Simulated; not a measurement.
A set of 12 reactions (ligand exchange), with CCSD(T)/CBS values in kJ/mol:

```csv
reaction,ΔE
`[BH2][SbH][TeH]` + `C=C[NH][GeH3]` → `B[N]([GeH3])C=C` + `[SbH2][TeH]`,-132.1
`O[SiH2]C#[C][GeH2][OH]` + CH₃OH → `C[O][GeH2][OH]` + `C#C[SiH2]O`,-16.0
`C[O][Mg][Cl]` + H₂S → `C[O][Mg][SH]` + HCl,66.8
`NN([SiH3])[SiH3]` + `[NH2][AlH][SeH]` → `[SiH3][NH][AlH][SeH]` + `NN[SiH3]`,0.1
`N[SiH2]N[SiH2]O` + `N[SiH](O)O` → `O[SiH2]N[SiH](O)O` + `N[SiH2]N`,-4.4
`N[Si](N)(O)[SiH3]` + `OB(O)Br` → `OB(Br)O[SiH3]` + `N[SiH](N)O`,-101.2
`[BH2][GeH2][SiH3]` + CH₃NH₂ → `C[NH][GeH2][SiH3]` + BH₃,7.7
`OBCBr` + H₂Te → `OB[TeH]` + `CBr`,-40.6
`[BH2][GeH2][SiH3]` + `C=CNC` → `BN(C)C=C` + `[SiH3][GeH3]`,-166.0
`[SiH3]CC[SiH2]Cl` + `CC=N` → `C/C=N\[SiH2]Cl` + `CC[SiH3]`,-49.7
`C[SiH]([SiH3])[AsH2]` + `O[SiH2][NH][AlH2]` → `[AlH2][NH][SiH2]O[SiH3]` + `C[SiH2][AsH2]`,-98.7
`[CH3][GeH2][BH][AlH2]` + HBr → `[CH3][GeH2][Br]` + `[BH2][AlH2]`,-83.9
```

Computed with an electronic-structure code on PBE0-D4/def2-TZVP structures; ΔE is electronic, products minus reactants. CBS: MP2 limit from def2 TZ/QZ plus the TZ coupled-cluster correction, frozen cores. This one scheme is used for every species. Functionals use def2-TZVPP. B3LYP here is the variant with VWN-RPA as its local correlation; programs differ in this. def2 core potentials past Kr. For As, Br, Ge, Mg, Sb, Se, Te outer-core shells are correlated without core-valence functions, which leaves a few kJ/mol of doubt a bond. Scalar relativity is left out up to krypton. Each species was taken in one conformer, which may not be the lowest.

Give the mean, mean absolute and largest difference (level minus CCSD(T)/CBS, kJ/mol) for: PBE-D4, PBE0-D4, B3LYP-D4, ωB97X-V, ωB97M-V, B2PLYP, PBE, B3LYP, MP2/def2-TZVPP, SCS-MP2/def2-TZVPP, CCSD(T)/def2-TZVPP, HF/def2-QZVPP, HF/CBS(def2), MP2/CBS(def2). (An estimate is asked.)

The program gave:
```tsv
level	mean	mean absolute	largest
PBE-D4	6.2	8.1	29.1
PBE0-D4	4.2	5.5	20.4
B3LYP-D4	-1.4	3.0	-7.7
ωB97X-V	-0.2	2.8	-7.1
ωB97M-V	-1.4	2.7	-6.9
B2PLYP	-2.6	3.1	-9.1
PBE	6.4	8.7	27.6
B3LYP	-1.1	3.6	-12.6
MP2/def2-TZVPP	-3.3	3.9	-8.9
SCS-MP2/def2-TZVPP	-4.3	4.9	-12.2
CCSD(T)/def2-TZVPP	-0.3	1.7	-3.8
HF/def2-QZVPP	-8.2	13.7	-35.4
HF/CBS(def2)	-8.3	13.8	-35.8
MP2/CBS(def2)	-2.9	3.7	-8.0
```

The largest T1 diagnostic in the set is 0.013, for `[BH2][SbH][TeH]` (customary mark 0.02).

CCSD(T)/CBS is a level of theory with its own doubt, and the functionals carry their triple-zeta basis error, so these figures describe this set and don't rank the functionals.

Wall-clock times of runs on species here (2 to 14 atoms): PBE-D4/def2-TZVPP single point (47 runs), 0.2 to 12 s each on 2 to 4 threads, plus one NVIDIA H100 GPU for 5 of the runs; B97M-V/def2-TZVPP single point (37 runs), 0.55 to 16 s each on 2 to 4 threads, plus one NVIDIA H100 GPU for one of the runs; MP2/def2-QZVPP single point (38 runs), 3.1 to 37 s each on 2 to 4 threads, plus one NVIDIA H100 GPU for 6 of the runs; PBE0-D4/def2-TZVP vibrational analysis (37 runs), 1.5 s to 3 min each on 2 to 4 threads, plus one NVIDIA H100 GPU for 2 of the runs. They ran on various AMD EPYC, Arm Neoverse and Intel Xeon processors (where recorded). Some hosts and some GPUs were shared, and the program was a development build.
